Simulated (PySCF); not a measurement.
Job file and geometry (Å, from GFN2-xTB) of a spin–spin coupling run on SMILES FB(F)/C=C/CC[AsH2], C4H8AsBF2, PySCF, B3LYP/pcJ-1 As:pcSseg-1 indirect spin-spin coupling, non-relativistic, gas phase; density fitting, a coarse starting grid and PySCF grid level 2 are the driver's defaults:

```
{"job": {"kind": "j", "xc": "B3LYP", "basis": "pcJ-1"}, "charge": 0, "multiplicity": 1}
F      3.913479    -0.205009     0.316358
B      3.091407     0.808907     0.096134
F      3.709133     1.959231    -0.112431
C      1.558262     0.663498     0.088197
C      0.939204    -0.499636     0.317026
C     -0.530051    -0.752577     0.350863
C     -1.417798     0.450340     0.071302
As    -3.356069     0.037594     0.141161
H      0.967296     1.548473    -0.105639
H      1.545385    -1.378316     0.507525
H     -0.749923    -1.548460    -0.371649
H     -0.770798    -1.165789     1.338842
H     -1.199827     0.860367    -0.919246
H     -1.219623     1.242468     0.798979
H     -3.232672    -1.229740    -0.660347
H     -3.255004    -0.782406     1.398998
```

Task: Write the output of this run.

Result: 
```
coarse grid: 63608 points
cycle   1  E = -2617.4818146086  dE = -8.985e-02  |g| = 1.023e+00  |ddm| = 3.446e+00
cycle   2  E = -2617.3992235611  dE =  8.259e-02  |g| = 1.189e+00  |ddm| = 1.084e+00
cycle   3  E = -2617.5884337583  dE = -1.892e-01  |g| = 1.766e-01  |ddm| = 7.192e-01
cycle   4  E = -2617.5928250011  dE = -4.391e-03  |g| = 5.243e-02  |ddm| = 1.317e-01
cycle   5  E = -2617.5932627992  dE = -4.378e-04  |g| = 1.196e-02  |ddm| = 4.199e-02
cycle   6  E = -2617.5932963045  dE = -3.351e-05  |g| = 3.933e-03  |ddm| = 1.319e-02
cycle   7  E = -2617.5932998291  dE = -3.525e-06  |g| = 1.251e-03  |ddm| = 3.920e-03
final grid: 135304 points
cycle   8  E = -2617.5932270879  dE =  7.168e-07  |g| = 2.162e-03  |ddm| = 3.683e-03
cycle   9  E = -2617.5932240006  dE =  3.087e-06  |g| = 4.081e-03  |ddm| = 4.928e-03
cycle  10  E = -2617.5932282959  dE = -4.295e-06  |g| = 2.383e-04  |ddm| = 3.185e-03
cycle  11  E = -2617.5932283107  dE = -1.484e-08  |g| = 3.180e-05  |ddm| = 2.401e-04
cycle  12  E = -2617.5932283109  dE = -1.455e-10  |g| = 7.214e-06  |ddm| = 2.540e-05
converged SCF energy = -2617.5932283109

Indirect spin-spin couplings (Hz)
  i      j    bonds     total        FC       PSO       DSO        SD
  0 F    1 B    1   -121.718   -72.463   -50.445     0.993     0.197
  0 F    2 F    2   -190.233    65.455  -258.108    -0.944     3.365
  0 F    3 C    2     31.578    36.576    -4.461    -0.050    -0.488
  0 F    4 C    3     -0.466    -2.330    -1.214     0.050     3.026
  0 F    5 C    4     -0.866    -0.876     0.069    -0.109     0.051
  0 F    6 C    5      0.666     0.643     0.107    -0.077    -0.007
  0 F    8 H    3     16.963    17.967     0.792    -1.735    -0.061
  0 F    9 H    4     -0.775    -0.277    -1.337     1.144    -0.306
  0 F   10 H    5      0.710     0.798     0.347    -0.373    -0.063
  0 F   11 H    5      0.720     0.797     0.345    -0.368    -0.055
  0 F   12 H    6      0.227     0.109     0.469    -0.356     0.005
  0 F   13 H    6      0.244     0.121     0.475    -0.358     0.006
  1 B    2 F    1   -119.111   -68.712   -51.567     0.963     0.204
  1 B    3 C    1    105.555   106.724    -1.761     0.402     0.190
  1 B    4 C    2      2.517     1.846     0.165     0.054     0.453
  1 B    5 C    3      6.669     6.443     0.163    -0.022     0.085
  1 B    6 C    4      0.354     0.312     0.028     0.015    -0.000
  1 B    8 H    2      2.059     2.216    -0.199     0.059    -0.017
  1 B    9 H    3      7.263     7.368    -0.351     0.284    -0.039
  1 B   10 H    4     -1.349    -1.374     0.168    -0.133    -0.010
  1 B   11 H    4     -1.394    -1.418     0.160    -0.126    -0.010
  2 F    3 C    2     42.653    46.647    -3.563    -0.032    -0.399
  2 F    4 C    3     19.120     8.326     6.179    -0.270     4.885
  2 F    5 C    4      2.944     1.616     1.057    -0.157     0.428
  2 F    8 H    3     -4.997    -3.773    -0.971     0.013    -0.266
  2 F    9 H    4     -0.360    -0.670     1.579    -1.092    -0.177
  2 F   10 H    5      1.102     1.109     0.750    -0.705    -0.051
  2 F   11 H    5      1.163     1.170     0.727    -0.689    -0.046
  2 F   12 H    6      0.175    -0.002     0.199     0.006    -0.028
  2 F   13 H    6      0.174    -0.003     0.182     0.025    -0.029
  3 C    4 C    1     68.388    78.225   -10.046     0.209         -
  3 C    5 C    2     -0.728    -0.165    -0.554    -0.009         -
  3 C    6 C    3      4.221     4.265    -0.110     0.065         -
  3 C    8 H    1    149.684   148.326     0.402     0.956         -
  3 C    9 H    2      2.467     4.215    -1.428    -0.321         -
  3 C   10 H    3      4.905     4.956     0.231    -0.282         -
  3 C   11 H    3      4.881     4.929     0.224    -0.272         -
  3 C   12 H    4      0.195     0.208    -0.293     0.280         -
  3 C   13 H    4      0.236     0.247    -0.301     0.290         -
  4 C    5 C    1     39.708    41.473    -2.005     0.240         -
  4 C    6 C    2     -2.447    -2.276    -0.225     0.054         -
  4 C    8 H    2     -4.656    -2.603    -1.742    -0.311         -
  4 C    9 H    1    158.773   158.261    -0.397     0.909         -
  4 C   10 H    2     -7.210    -7.152    -0.074     0.016         -
  4 C   11 H    2     -7.400    -7.359    -0.063     0.022         -
  4 C   12 H    3      2.146     2.244    -0.223     0.125         -
  4 C   13 H    3      2.147     2.255    -0.233     0.126         -
  5 C    6 C    1     34.331    34.756    -0.713     0.288         -
  5 C    8 H    3      7.114     7.193    -0.166     0.087         -
  5 C    9 H    2      5.832     6.031    -0.079    -0.120         -
  5 C   10 H    1    134.105   132.214     0.849     1.042         -
  5 C   11 H    1    133.845   131.947     0.855     1.043         -
  5 C   12 H    2     -3.504    -3.687     0.120     0.063         -
  5 C   13 H    2     -3.552    -3.737     0.119     0.066         -
  5 C   14 H    3      4.817     4.668    -0.176     0.324         -
  5 C   15 H    3      4.956     4.804    -0.177     0.329         -
  6 C    8 H    4      0.548     0.295    -0.279     0.531         -
  6 C    9 H    3      7.547     7.488     0.353    -0.294         -
  6 C   10 H    2     -3.534    -3.732     0.074     0.124         -
  6 C   11 H    2     -3.659    -3.859     0.075     0.125         -
  6 C   12 H    1    140.290   138.115     0.928     1.247         -
  6 C   13 H    1    140.007   137.828     0.930     1.249         -
  6 C   14 H    2     -2.006    -2.016     0.098    -0.088         -
  6 C   15 H    2     -2.007    -2.017     0.100    -0.089         -
  8 H    9 H    3     19.307    19.749     2.507    -2.950         -
  8 H   10 H    4     -2.665    -2.702     1.039    -1.003         -
  8 H   11 H    4     -2.762    -2.800     1.001    -0.964         -
  8 H   12 H    5      0.265    -0.209    -2.075     2.549         -
  8 H   13 H    5      0.244    -0.242    -2.161     2.648         -
  9 H   10 H    3      4.697     4.542     0.159    -0.004         -
  9 H   11 H    3      4.545     4.391     0.193    -0.039         -
  9 H   12 H    4     -0.449    -0.548     1.314    -1.214         -
  9 H   13 H    4     -0.454    -0.551     1.330    -1.233         -
  9 H   14 H    5      0.352     0.136     0.436    -0.221         -
  9 H   15 H    5      0.357     0.141     0.440    -0.223         -
 10 H   11 H    2    -22.195   -22.829     2.049    -1.414         -
 10 H   12 H    3      4.074     3.663     0.233     0.178         -
 10 H   13 H    3     13.781    13.528     2.614    -2.361         -
 10 H   14 H    4      0.829    -0.612    -1.648     3.089         -
 10 H   15 H    4      0.225    -0.135    -0.150     0.510         -
 11 H   12 H    3     13.758    13.505     2.613    -2.360         -
 11 H   13 H    3      4.088     3.676     0.223     0.189         -
 11 H   14 H    4      0.203    -0.140    -0.134     0.477         -
 11 H   15 H    4      0.823    -0.627    -1.656     3.106         -
 12 H   13 H    2    -13.688   -14.813     2.207    -1.082         -
 12 H   14 H    3      1.609     1.684     0.175    -0.250         -
 12 H   15 H    3     12.525    14.220     1.703    -3.397         -
 13 H   14 H    3     12.574    14.270     1.704    -3.400         -
 13 H   15 H    3      1.488     1.579     0.188    -0.279         -
 14 H   15 H    2    -13.992   -13.819     0.277    -0.450         -
```

Size and cost of the density-fitted run: 310 basis functions, roughly 4 core-minutes.
